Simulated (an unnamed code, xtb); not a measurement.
**C6H6SSi: which of two isomers lies lower**

Structure I: `C#Cc1csc([SiH3])c1`, a singlet. Structure II: `CC(=S)C#CC#C[SiH3]`, a singlet. Both are isolated molecules in the gas phase, relaxed with PBE-D3(BJ)/def2-SVP.

I (Å):

```xyz
14

C    -3.7155    0.4169    1.3995
C    -2.6837    0.3251    0.7441
C    -1.4822    0.2021   -0.0112
C    -0.9565    1.2122   -0.8186
C     0.4648   -0.8605   -0.8482
C    -0.6562   -0.9781   -0.0397
S     0.5042    0.7226   -1.5845
Si    1.7840   -2.1579   -1.1584
H    -4.6262    0.5019    1.9752
H    -1.3744    2.2123   -0.9847
H     3.1406   -1.6635   -0.7365
H     1.8551   -2.5229   -2.6161
H     1.4144   -3.3696   -0.3514
H    -0.8993   -1.8850    0.5308
```

II (Å):

```xyz
14

C     0.7619    2.0233    1.8975
C     1.3772    1.2091    0.7869
C     0.5490    0.2756    0.1261
C    -0.1796   -0.5474   -0.4559
C    -0.9641   -1.4477   -1.0971
C    -1.6878   -2.2727   -1.6825
S     2.9597    1.3555    0.3079
Si   -2.7491   -3.4939   -2.5474
H     1.5154    2.7030    2.3347
H     0.3558    1.3542    2.6857
H    -0.0957    2.6136    1.5100
H    -2.0426   -4.0075   -3.7693
H    -3.0381   -4.6354   -1.6143
H    -4.0376   -2.8343   -2.9499
```

Task: Estimate E(II) − E(I) at the level CCSD(T)/def2-SVP + ΔMP2/def2-TZVPP.

Result: Calculated at CCSD(T)/def2-SVP + ΔMP2/def2-TZVPP: E(II) − E(I) = +158.9 kJ/mol, so structure I lies lower.

How the difference moves with the method:

```
                             level             geometry  E(II) − E(I) (kJ/mol)  departure from the last row (kJ/mol)  job, with rough time for the two
                          GFN2-xTB             GFN2-xTB                  +129.3                                 −29.6                      optimisation
                         HF/STO-3G             GFN2-xTB                  +216.7                                 +57.7               single point, 0.4 s
                r2SCAN-D4/def2-SVP             GFN2-xTB                  +142.6                                 −16.4               single point, 3.8 s
               PBE-D3(BJ)/def2-SVP  PBE-D3(BJ)/def2-SVP                  +141.2                                 −17.8                optimisation, 20 s
                       HF/def2-SVP  PBE-D3(BJ)/def2-SVP                  +142.4                                 −16.5           part of the CCSD(T) run
                      MP2/def2-SVP  PBE-D3(BJ)/def2-SVP                  +147.0                                 −11.9           part of the CCSD(T) run
                  CCSD(T)/def2-SVP  PBE-D3(BJ)/def2-SVP                  +140.8                                 −18.1                      single point
CCSD(T)/def2-SVP + ΔMP2/def2-TZVPP  PBE-D3(BJ)/def2-SVP                  +158.9                                                      single point, 83 s
```

As drawn, II has 2 C–C, 1 C=S, 1 C≡C in place of 3 C∷C, 2 C∷S (∷ is an aromatic bond). Structure I has a 5-membered ring (with an aromatic ring), II no ring.

The levels shown agree on the order. The largest departure from CCSD(T)/def2-SVP + ΔMP2/def2-TZVPP is that of HF/STO-3G, 57.7 kJ/mol. A small imaginary or near-zero mode remains, so no thermal terms are given. The last row adds to CCSD(T) the change of the MP2 difference between the two basis sets, here +18.1 kJ/mol, a large step that makes the value less sure.

The correlated steps freeze 16 core orbitals. Run with the unnamed code, xtb 6.7.1; the last row on 4 threads of Arm Neoverse V2 on a shared host.
